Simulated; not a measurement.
Results of a calculation; reference values are marked as such.
Species: the einsteinium ion Es26+. Configuration: [Xe] 4f14 5d5 (the NIST ground configuration). Code: a radial shooting solver on a logarithmic mesh with Libxc functionals. Model: Dirac Kohn-Sham, LB94 model potential, spin-unpolarised, spherical densities, finite nucleus; open shells fill j = l - 1/2 first; Fermi nuclear charge, rms radius 5.85 fm (estimated from 0.836 A^(1/3) + 0.57 fm).

Radial electron density D(r) = 4 pi r^2 rho(r):

| r (bohr) | D(r) (e/bohr) |
|---|---|
| 0.0007715 | 25.11 |
| 0.001013 | 35.11 |
| 0.00134 | 48.70 |
| 0.001759 | 65.49 |
| 0.002327 | 86.35 |
| 0.003055 | 109.0 |
| 0.004042 | 132.3 |
| 0.005305 | 150.8 |
| 0.007019 | 160.6 |
| 0.009213 | 158.4 |
| 0.01209 | 147.7 |
| 0.016 | 139.7 |
| 0.021 | 149.0 |
| 0.02779 | 176.2 |
| 0.03648 | 195.1 |
| 0.04826 | 181.4 |
| 0.06335 | 159.2 |
| 0.08382 | 173.9 |
| 0.11 | 191.6 |
| 0.1456 | 151.6 |
| 0.1911 | 122.5 |
| 0.2528 | 140.5 |
| 0.3318 | 111.5 |
| 0.4391 | 57.66 |
| 0.5763 | 38.88 |
| 0.7625 | 20.45 |
| 1.001 | 4.468 |
| 1.324 | 0.2739 |
| 1.738 | 0.004040 |

D(r) has 4 maxima, at r = 0.00760, 0.0377, 0.107, 0.259 bohr, and minima at 0.0163, 0.0665, 0.188 bohr, inside which lie 2.12, 10.82, 30.37 electrons.

Time and hardware: the calculation behind this needed 0.21 s on one thread (processor not recorded).
